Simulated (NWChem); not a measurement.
```csv
,SMILES,formula,geometry optimised at
A,C([C@H]1OC=C1)=O,C4H4O2,PBE0/def2-SVP
B,O=C1CC=CO1,C4H4O2,PBE0/def2-SVP
C,C#CC1OCO1,C4H4O2,PBE0/def2-SVP
D,O1C=CC(=O)C1,C4H4O2,PBE0/def2-SVP
```

Question: Rank by dipole moment, lowest first, as NWChem gives it at CAM-B3LYP/def2-TZVP. Flexible species stand in one conformer each, which need not be the lowest.

Answer: C (0.16 D), A (2.81 D), D (3.12 D), B (3.97 D)
